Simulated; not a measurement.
Reactions of `[CH3][AlH][S][GeH3]`.

Gas-phase electronic energies from the program, PBE0-D4/def2-TZVP geometries. CCSD(T)/CBS is the MP2 limit (def2-TZVPP, def2-QZVPP) plus CCSD(T) − MP2 in def2-TZVPP, frozen cores. This one scheme is used for every species. DFT in def2-TZVPP. For Br, Ge, Se outer-core shells are correlated without core-valence functions, which leaves a few kJ/mol of doubt a bond. Scalar relativity is left out up to krypton. One conformer a species, not always the lowest. Close contacts that the SMILES don't draw, and that count in the energies: H···Al 1.94 Å in `B[Se][AlH][CH3]`.

```csv
reaction,r2SCAN-D4 (kJ/mol),B2PLYP (kJ/mol),MP2/CBS(def2) (kJ/mol),PBE-D4 (kJ/mol)
`[CH3][AlH][S][GeH3]` + `CCO` → `CC[O][GeH3]` + `[CH3][AlH][SH]`,26,20,29,31
`[CH3][AlH][S][GeH3]` + `N[SiH2]S` → `N[SiH2][S][GeH3]` + `[CH3][AlH][SH]`,-4,-4,-4,-4
`[CH3][AlH][S][GeH3]` + `O[SiH3]` → `[CH3][AlH][O][SiH3]` + `[SH][GeH3]`,-36,-45,-33,-28
`[CH3][AlH][S][GeH3]` + `OPO` → `O[P](O)[GeH3]` + `[CH3][AlH][SH]`,39,44,53,33
`[CH3][AlH][S][GeH3]` + `O[SiH2]O` → `[CH3][AlH][O][SiH2]O` + `[SH][GeH3]`,-34,-43,-31,-26
`[CH3][AlH][S][GeH3]` + `B[SeH]` → `B[Se][AlH][CH3]` + `[SH][GeH3]`,0,7,-1,-2
`[CH3][AlH][S][GeH3]` + `CCN` → `NC[CH2][GeH3]` + `[CH3][AlH][SH]`,71,67,68,69
`[CH3][AlH][S][GeH3]` + HCl → `[CH3][AlH][Cl]` + `[SH][GeH3]`,-44,-50,-41,-39
`[CH3][AlH][S][GeH3]` + HBr → `[CH3][AlH][Br]` + `[SH][GeH3]`,-43,-48,-43,-39
`[CH3][AlH][S][GeH3]` + CH₃SH → `C[S][GeH3]` + `[CH3][AlH][SH]`,4,3,6,3
```

Question: Give the CCSD(T)/CBS values in the same order. (An estimate is asked.)

Answer: the program gave: 26, -3, -36, 47, -34, 1, 65, -41, -43, 6 kJ/mol.

Largest T1 diagnostic: 0.014, for `B[Se][AlH][CH3]`.

Wall-clock times of runs on species here (2 to 13 atoms): PBE-D4/def2-TZVPP single point (23 runs), 0.25 to 10 s each; r2SCAN-D4/def2-TZVPP single point (23 runs), 0.6 to 14 s each; MP2/def2-QZVPP single point (17 runs), 4.3 to 70 s each; PBE0-D4/def2-TZVP vibrational analysis (21 runs), 1.5 s to 6.4 min each. They ran on 2 to 4 threads of various AMD EPYC, Arm Neoverse and Intel Xeon processors (where recorded). Some hosts were shared with other jobs. The program was a development build.
